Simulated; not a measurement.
Reactions of `[CH3][Ge]([F])([SiH3])[Cl]`.

Isolated molecules relaxed with PBE0-D4/def2-TZVP; ΔE leaves out vibrations. CCSD(T)/CBS adds triple-zeta CCSD(T) − MP2 to the extrapolated MP2 energy (def2 sets, frozen cores). This one scheme is used for every species. For Ge outer-core shells are correlated without core-valence functions, which leaves a few kJ/mol of doubt a bond. Scalar relativity is left out up to krypton. One conformer a species, not always the lowest.

(1) Order these by ΔE at CCSD(T)/CBS, lowest first. (Estimate.)
A. `[CH3][Ge]([F])([SiH3])[Cl]` + `[F][GeH2][SiH2]S` → `[F][Ge]([SiH3])([SH])[Cl]` + `C[SiH2][GeH2][F]`
B. `[CH3][Ge]([F])([SiH3])[Cl]` + H₂ → `[CH3][GeH]([F])[SiH3]` + HCl
C. `[CH3][Ge]([F])([SiH3])[Cl]` + H–F → `[F][Ge]([F])([SiH3])[Cl]` + CH₄
D. `[CH3][Ge]([F])([SiH3])[Cl]` → `[CH3][GeH]([F])[Cl]` + `[SiH2]`

Largest T1 diagnostic: 0.014, for `[SiH2]`.

## Answers

(1) C (-0.70 eV), A (+0.03 eV), B (+0.74 eV), D (+2.63 eV).

Wall-clock times of runs on species here: PBE0-D4/def2-TZVP vibrational analysis (10 runs), 0.15 s to 2.5 min each. They ran on 2 to 4 threads of various AMD EPYC and Arm Neoverse processors (where recorded), plus one NVIDIA H100 GPU for one of the runs. Some shared hosts and GPUs; development build.
